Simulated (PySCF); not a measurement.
**What settings do to a single point of [Hg2H5]−**

The sound run of [Hg2H5]− (singlet) uses PySCF 2.14.0, RKS B3LYP, Hg def2-SVP with ECP60, H def2-SVP; non-relativistic Hamiltonian with scalar-relativistic core potentials where named; density fitting; no spin-orbit coupling, grid (50, 194), threshold 1e-8 Eh and 55 cycles, at the relaxed geometry:

```xyz
7

Hg   -0.7914   -0.5003    1.8125
Hg    0.7754    0.4984   -1.8222
H     2.4482    0.2457   -1.6606
H     0.1366    0.0203    0.0647
H    -1.1751   -2.1253    1.4895
H    -0.6929    0.9605    2.6778
H    -0.7008    0.9007   -2.5618
```

There Hg1 has a Mulliken charge of -0.01 e and the dipole about the centre of mass is 0.06 D. Each run below changes one thing and starts from free metal ions and neutral atoms unless it says otherwise; with 55 cycles, smearing, a level shift and second-order steps follow where DIIS fails, and their cycles count. Energy shifts count from the sound run.

```tsv
change	outcome	cycles	energy shift (eV)	largest force component (eV/Å)	charge on Hg1 (e)	dipole about the centre of mass (D)
grid (15, 26)	converged	8	0.0301	1.03	0.05	0.14
start from a density of up to 30 smeared cycles (not counted)	converged	6	0.0000	0.01	-0.01	0.06
```

(1) One further run converged with energy shift (eV) 0.92, largest force component (eV/Å) 1.55, charge on Hg1 (e) -0.06, dipole about the centre of mass (D) 0.13. Which change was it?
A. spin (2S) set to 1, limit 68 cycles
B. all coordinates × 1.12
C. threshold 0.001

(2) And the other changes listed?

Unsound on purpose, so not properties of the compound: grid (15, 26).

Forces carry noise of the integration grid, about 0.01 to 0.03 eV/Å.

A frequency check found unstable modes (1, the lowest at -41 cm⁻¹), so the relaxed geometry is probably a saddle point.

Results:

(1) B.

(2) 
| change | outcome | cycles | energy shift (eV) | largest force component (eV/Å) | charge on Hg1 (e) | dipole about the centre of mass (D) |
| --- | --- | --- | --- | --- | --- | --- |
| threshold 0.001 | converged | 5 | 0.0004 | 0.02 | -0.01 | 0.07 |
| spin (2S) set to 1, limit 68 cycles | refused | – | – | – | – | – |

Cost: 6 of the runs behind this (PySCF; inputs of 7 atoms) took 2.6 s to 2.6 min of wall time each (median 4.5 s), on 2 threads of Intel Xeon Platinum 8259CL (Skylake/Cascade Lake). The hosts were shared with other jobs.
